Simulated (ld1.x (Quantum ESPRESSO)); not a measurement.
# Pseudopotential generation for Pa: ultrasoft, PBEsol, scalar-relativistic.

ld1.x (Quantum ESPRESSO) 7.5 input, shortened:

```
&input
   title='Pa', zed=91., rel=1, dft='PBESOL', iswitch=3,
   config='[Rn] 5f2 6d1 7s2 7p0'
 /
 &inputp
   pseudotype=3, tm=.true., lloc=-1, rcloc=3.30,
   nlcc=.true., rcore=1.20,
   which_augfun='PSQ', rmatch_augfun=1.65
 /
8
6S  1  0   2.00   0.00  2.15  2.65  0.0
7S  2  0   2.00   0.00  2.15  2.65  0.0
6P  2  1   6.00   0.00  2.40  2.70  0.0
7P  3  1   0.00   0.00  2.40  2.70  0.0
6D  3  2   1.00   0.00  3.55  4.15  0.0
6D  3  2   0.00   0.80  3.55  4.15  0.0
5F  4  3   2.00   0.00  1.50  1.75  0.0
5F  4  3   0.00   0.30  1.50  1.75  0.0
 &test
   configts(1)='5f2 6s2 6p6 6d1 7s2 7p0'
 /
```

All-electron outer shells of the reference configuration (PBEsol, scalar-relativistic, ld1.x):

| shell | level (eV) | outermost node (bohr) | outermost maximum (bohr) |
| --- | --- | --- | --- |
| 5p | -196.84 | 0.41 | 0.71 |
| 5d | -93.07 | 0.43 | 0.82 |
| 6s | -45.73 | 0.80 | 1.39 |
| 6p | -22.42 | 0.91 | 1.65 |
| 7s | -4.19 | 1.79 | 3.54 |
| 6d | -2.39 | 1.10 | 2.46 |
| 5f | -2.37 | 0.45 | 1.11 |
| 7p | -1.14 | 2.27 | 4.96 |

(1) Is the overlap operator S = 1 + Σ q|β⟩⟨β| positive definite (Bessel basis up to 400 Ry)?

(2) Tests: 5f2 6s2 6p6 6d1 7s1 7p0; 5f2 6s2 6p6 6d1 7s0 7p0; 5f2 6s2 6p6 6d0 7s0 7p0; 5f2 6s2 6p6 6d0 7s2 7p0; 5f2 6s2 6p6 6d1 7s1 7p1; 5f2 6s2 6p6 6d1.5 7s1.5 7p0; 5f2 6s2 6p6 6d2 7s0 7p0. Which has the largest error in its energy relative to the reference configuration, and how large is it?

Results:

(1) No: its lowest eigenvalue is -71.637, in the d channel, so the generalised eigenproblem breaks down once the basis is large enough.

(2) 5f2 6s2 6p6 6d2 7s0 7p0, with -257 meV (all-electron minus pseudo) on +8.03 eV.

The ghost test of this file was not conclusive. Its overlap operator is not positive definite in a basis up to 400 Ry (lowest eigenvalue d -71.64), so the file is unfit for use: the generalised eigenproblem breaks down once the basis is large enough, and its test numbers describe a broken file.

Cost: the run behind this needed 3.6 s (wall time) on one thread (processor not recorded).
